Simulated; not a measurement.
Reaction (redistribution): `C[Se]B[SiH3]` + `[SiH3]OB(Cl)Cl` → `C[Se]B(Cl)Cl` + `[SiH3]BO[SiH3]`

Calculated with an electronic-structure code (gas phase, PBE0-D4/def2-TZVP geometries, no zero-point term in ΔE). CCSD(T)/CBS adds triple-zeta CCSD(T) − MP2 to the extrapolated MP2 energy (def2 sets, frozen cores). DFT in def2-TZVPP. HSE06 is defined as in plane-wave codes. For Se outer-core shells are correlated without core-valence functions, which leaves a few kJ/mol of doubt a bond. Scalar relativity is left out up to krypton. One conformer a species, not always the lowest.

```tsv
level	ΔE (kJ/mol)	difference from CCSD(T)/CBS
LDA (SPW92)	38.1	0.8
revPBE-D4	34.4	-2.9
r2SCAN-D4	39.8	2.5
r2SCAN0-D4	40.3	3.0
ωB97M-V	36.9	-0.4
PBE	35.8	-1.5
revPBE	35.0	-2.3
BLYP	33.4	-3.9
PBE0	37.6	0.3
HSE06	37.6	0.3
CAM-B3LYP	35.8	-1.5
RPA@PBE/def2-TZVPP	35.9	-1.4
CCSD(T)/def2-SVP	39.5	2.2
HF/def2-QZVPP	38.7	1.4
MP2/def2-QZVPP	35.0	-2.3
MP2/CBS(def2)	34.4	-2.9
CCSD(T)/CBS	37.3	0
```

Largest T1 diagnostic among the species: 0.014.

From BLYP to BHLYP (50 % exact exchange), in def2-TZVPP and without D4, ΔE moves by +4.0 kJ/mol. Leaving LDA and LC-ωPBE aside and taking each functional with its dispersion term where it has one, the values, not all of them listed here, spread over 8.1 kJ/mol, from BLYP-D4 to B97M-V.

CCSD(T)/CBS has its own doubt, a few kJ/mol and more with outer-core shells, so smaller differences from it don't rank the levels.

Wall times of runs on species here (8 to 11 atoms): revPBE-D4/def2-TZVPP single point (4 runs), 1.8 to 2.9 s each; PBE0-D4/def2-TZVPP single point (4 runs), 2.9 to 4.3 s each; wB97M-V/def2-TZVPP single point (4 runs), 11 to 18 s each; PBE0-D4/def2-TZVP vibrational analysis (4 runs), 1.7 to 3.3 min each. They ran on 2 to 4 threads of AMD EPYC 7R43 or Arm Neoverse V2. The hosts were shared, so the times are rough. The program was a development build.
